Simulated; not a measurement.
The structure below was handed to an optimiser as a first guess. C2H6N (intended: SMILES CC[NH]), reference geometry (rough xTB geometry).

```xyz
9

C     -0.9945     0.3230    -0.0279
C      0.3809    -0.3253    -0.1238
N      1.3442     0.4044     0.5658
H     -1.7442    -0.2983    -0.5102
H     -0.9785     1.2983    -0.5039
H     -1.2607     0.4615     1.0153
H      0.3314    -1.3684     0.2510
H      0.6637    -0.4501    -1.1896
H      2.2578    -0.0452     0.5231
```
Charge 0, spin multiplicity 2.

Question: What does the optimisation end at, by PBE0-D3(BJ)/def2-TZVP, unrestricted?

Answer: After 6 energy evaluations the energy has fallen by 0.88 kcal/mol and the intended bonds are there. The end point (Cs): minimum.

Final geometry:
Distances (Å): C1–C2 1.514, C1–H4 1.092, C1–H5 1.092, C1–H6 1.092, C2–N3 1.431, C2–H7 1.104, C2–H8 1.104, N3–H9 1.025; angles (°): C2–C1–H4 111.2, C2–C1–H5 110.4, C2–C1–H6 110.4, H4–C1–H5 108.4, H4–C1–H6 108.4, H5–C1–H6 107.9, C1–C2–N3 112.1, C1–C2–H7 110.5, C1–C2–H8 110.5, N3–C2–H7 109.6, N3–C2–H8 109.6, H7–C2–H8 104.3, C2–N3–H9 107.1.

At the end point <S²> = 0.75. Bonds are judged by distance (1.2 times the sum of covalent radii, 1.32 for bridging hydrogen, 1.5 where pieces are held stiffly; atoms across a flat four-ring of two O, N, S or halogen bridges, and doubly bridged s-block atoms, are not joined).
